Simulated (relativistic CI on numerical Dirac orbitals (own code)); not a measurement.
# Cn XCI: q coefficients and field-shift factors

Computed by Dirac-Coulomb-Breit CI, KLI orbitals optimised for each configuration, derivatives by finite differences, unscaled Slater integrals, QED left out (own radial code, finite nucleus).

Configuration list (outside the closed core [Ne] 3s2): 3p6 3d4, 3p5 3d5, 3p4 3d6, 3p6 3d3 4p, 3p6 3d2 4s2, 3p6 3d2 4s 4p. Levels of other configurations are missing.

With x = (α/α₀)² − 1 an excitation energy changes as ω = ω₀ + qx; K = 2q/ω₀ is the relative enhancement. Terms are leading LS components, so labels can repeat. The field-shift factor is F = δν/δ⟨r²⟩ for the transition from the lowest level.

Lowest level 3p6 3d4 3P_0.

```tsv
Level	ω₀ (cm⁻¹)	q (cm⁻¹)	K	F (GHz/fm²)
3p6 3d4 5D_1	3933500	4.249e+06	2.16	1130
3p6 3d4 1G_4	4060097	4.189e+06	2.06	1130
3p6 3d4 1D_2	4151483	4.234e+06	2.04	1140
3p6 3d4 3F_3	4189340	4.23e+06	2.02	1140
3p6 3d4 5D_2	7968939	8.498e+06	2.13	2260
3p6 3d4 5D_0	7992174	8.517e+06	2.13	2270
3p6 3d4 3H_4	7999404	8.461e+06	2.12	2260
3p6 3d4 5D_3	8046731	8.487e+06	2.11	2270
3p6 3d4 3H_5	8050402	8.427e+06	2.09	2260
3p6 3d4 1I_6	8065880	8.388e+06	2.08	2260
3p6 3d4 3F_3	8182764	8.464e+06	2.07	2270
3p6 3d4 3D_1	8185316	8.503e+06	2.08	2280
3p6 3d4 3G_4	8187527	8.44e+06	2.06	2270
3p6 3d4 3F_2	8234174	8.473e+06	2.06	2270
3p5 3d5 3F°_4	8331760	4.76e+06	1.14	2060
3p6 3d4 3F_2	8420116	8.506e+06	2.02	2290
3p5 3d5 3P°_2	8421088	4.781e+06	1.14	2070
3p6 3d4 3F_4	8486108	8.492e+06	2	2290
3p5 3d5 3D°_3	8559989	4.792e+06	1.12	2080
3p6 3d4 1D_2	8705742	8.533e+06	1.96	2310
3p5 3d5 3D°_1	8968287	4.819e+06	1.07	2110
3p6 3d4 1S_0	8978794	8.579e+06	1.91	2330
3p6 3d4 5D_4	12057450	1.274e+07	2.11	3400
```

At this charge energies of transitions that change n are usually good to better than 1 %, and those within a shell (Δn = 0) to a few per cent.
